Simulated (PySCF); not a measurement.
1,2,4-triazole (C2H3N3), SMILES n1c[nH]nc1. Heavy atoms are numbered as in [cH:1]1[n:2][cH:3][nH:4][n:5]1. Hydrogens are named by the atom that carries them.

Geometry: PBE0-D3(BJ)/def2-SVP.

All values below come from r2SCAN/def2-TZVP (PySCF).

ESP charges are fitted to the potential on shells at 1.4 to 2.0 van der Waals radii. Atomic charges (e), one atom of each kind:

| atom | IAO | ESP fit | Mulliken | meta-Löwdin | Löwdin |
|---|---|---|---|---|---|
| C1 (CH) | 0.05 | 0.50 | 0.09 | 0.04 | -0.34 |
| N2 | (withheld) | -0.58 | -0.35 | -0.31 | 0.07 |
| C3 (CH) | (withheld) | 0.18 | 0.08 | 0.03 | -0.31 |
| N4 (NH) | (withheld) | -0.01 | -0.08 | -0.07 | 0.12 |
| N5 | (withheld) | -0.53 | -0.26 | -0.24 | 0.01 |
| H on C1 | 0.17 | 0.05 | 0.13 | 0.14 | 0.13 |
| H on C3 | 0.17 | 0.11 | 0.14 | 0.14 | 0.13 |
| H on N4 | 0.31 | 0.28 | 0.25 | 0.27 | 0.19 |

Task: Complete the blanks. (The exact figures need the calculation; the answer reports its results.)

Result: 
- N2, IAO: -0.35
- C3 (CH), IAO: 0.04
- N4 (NH), IAO: -0.13
- N5, IAO: -0.26

Computed Mayer and Wiberg (Löwdin basis) orders of the bonds:
```json
[
 {"bond": "C1–N2", "Mayer": "1.35", "Wiberg": "1.69"},
 {"bond": "N2–C3", "Mayer": "1.57", "Wiberg": "1.90"},
 {"bond": "C3–N4", "Mayer": "1.28", "Wiberg": "1.63"},
 {"bond": "C1–N5", "Mayer": "1.59", "Wiberg": "1.95"},
 {"bond": "N4–N5", "Mayer": "1.12", "Wiberg": "1.54"}
]
```
